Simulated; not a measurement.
Reactions of `B[SiH2]N[SiH2]F`.

Isolated molecules relaxed with PBE0-D4/def2-TZVP; ΔE leaves out vibrations. CCSD(T)/CBS is the MP2 limit (def2-TZVPP, def2-QZVPP) plus CCSD(T) − MP2 in def2-TZVPP, frozen cores. This one scheme is used for every species. DFT in def2-TZVPP. Elements past krypton have def2 core potentials. For In, Sn outer-core shells are correlated without core-valence functions, which leaves a few kJ/mol of doubt a bond. One conformer a species, not always the lowest.

```csv
reaction,CCSD(T)/CBS(def2) (kJ/mol)
`B[SiH2]N[SiH2]F` + `FCOC[SiH3]` → `B[SiH2]OC[SiH3]` + `FCN[SiH2]F`,-35
`B[SiH2]N[SiH2]F` + `FC([SiH3])S` → `BSC(F)[SiH3]` + `F[SiH2]N[SiH3]`,-126
`B[SiH2]N[SiH2]F` + NH₃ → `B[SiH2]N` + `N[SiH2]F`,6
`B[SiH2]N[SiH2]F` + `CBO` → `CBO[SiH2]F` + `B[SiH2]N`,-28
`B[SiH2]N[SiH2]F` + `NB1CO1` → `B[SiH2]N[SiH3]` + `NB1OC1F`,215
`B[SiH2]N[SiH2]F` + `C=CN(C)[SiH3]` → `BN([SiH3])C=C` + `C[SiH2]N[SiH2]F`,-238
`B[SiH2]N[SiH2]F` + `CO[SiH](F)OC` → `CO[SiH2]N[SiH2]F` + `B[SiH](F)OC`,14
`B[SiH2]N[SiH2]F` + `[SiH3][CH2][InH2]` → `B[SiH2][CH2][InH2]` + `F[SiH2]N[SiH3]`,?
`B[SiH2]N[SiH2]F` + `[SnH4]` → `F[SiH2][SnH3]` + `B[SiH2]N`,?
`B[SiH2]N[SiH2]F` + `O[SiH3]` → `B[SiH2][SiH2]O` + `N[SiH2]F`,?
```

Problem. Fill in the missing values. (Estimate.)

Solution. Computed: `B[SiH2]N[SiH2]F` + `[SiH3][CH2][InH2]` → `B[SiH2][CH2][InH2]` + `F[SiH2]N[SiH3]`: -10.4 kJ/mol; `B[SiH2]N[SiH2]F` + `[SnH4]` → `F[SiH2][SnH3]` + `B[SiH2]N`: +59.1 kJ/mol; `B[SiH2]N[SiH2]F` + `O[SiH3]` → `B[SiH2][SiH2]O` + `N[SiH2]F`: +42.4 kJ/mol.

Largest T1 diagnostic: 0.014, for `B[SiH2][SiH2]O`.

Wall times of runs on species here (4 to 14 atoms): PBE0-D4/def2-TZVPP single point (27 runs), 0.46 to 6 s each on 2 to 4 threads, plus one NVIDIA H100 GPU for 3 of the runs; PBE0-D4/def2-TZVP vibrational analysis (19 runs), 7.5 s to 3.8 min each on 2 to 4 threads, plus one NVIDIA H100 GPU for 2 of the runs. They ran on various AMD EPYC, Arm Neoverse and Intel Xeon processors (where recorded). Some hosts and some GPUs were shared, so the times are rough. The program was a development build.
